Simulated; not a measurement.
Initial-state core-level shifts of the bohrium ion Bh3+ when its valence configuration changes from [Rn] 5f14 6d4. Calculated with a radial shooting solver on a logarithmic mesh with Libxc functionals: Dirac Kohn-Sham, PBE, spin-unpolarised, spherical densities, finite nucleus; open shells fill j = l - 1/2 first; Fermi nuclear charge, rms radius 5.97 fm (estimated from 0.836 A^(1/3) + 0.57 fm). Shifts are changes of the shell-averaged eigenvalues in eV (positive: less bound); the change of the density at the nucleus, which sets a Mossbauer isomer shift, is in e/bohr^3, on a base of 2.244e+07.

| valence | 3s | 4s | 4f | 5p | density at nucleus |
|---|---|---|---|---|---|
| 5f14 6d3 7p1 | -3.557 | -3.541 | -3.538 | -3.525 | +251 |
| 5f13.5 6d4 7s0.5 | -5.312 | -5.244 | -5.257 | -4.920 | +897 |
| 5f14 6d2 7p2 | -7.184 | -7.148 | -7.141 | -7.108 | +541 |
| 5f14 6d2 7s2 | -5.136 | -5.090 | -5.083 | -5.061 | +2720 |
| 5f13 6d3 7s2 | -13.464 | -13.287 | -13.310 | -12.579 | +3336 |
| 5f13 6d4 7p1 | -11.779 | -11.636 | -11.663 | -10.951 | +754 |
| 5f13 6d5 | -8.596 | -8.467 | -8.495 | -7.803 | +513 |
| 5f14 6d3 7s1 | -2.521 | -2.500 | -2.497 | -2.488 | +1307 |
| 5f13 6d4 7s1 | -10.755 | -10.607 | -10.635 | -9.927 | +1858 |

Cost: 10 timed runs behind this took 0.29 to 0.32 s of wall time each (median 0.3 s), on one thread (processor not recorded).
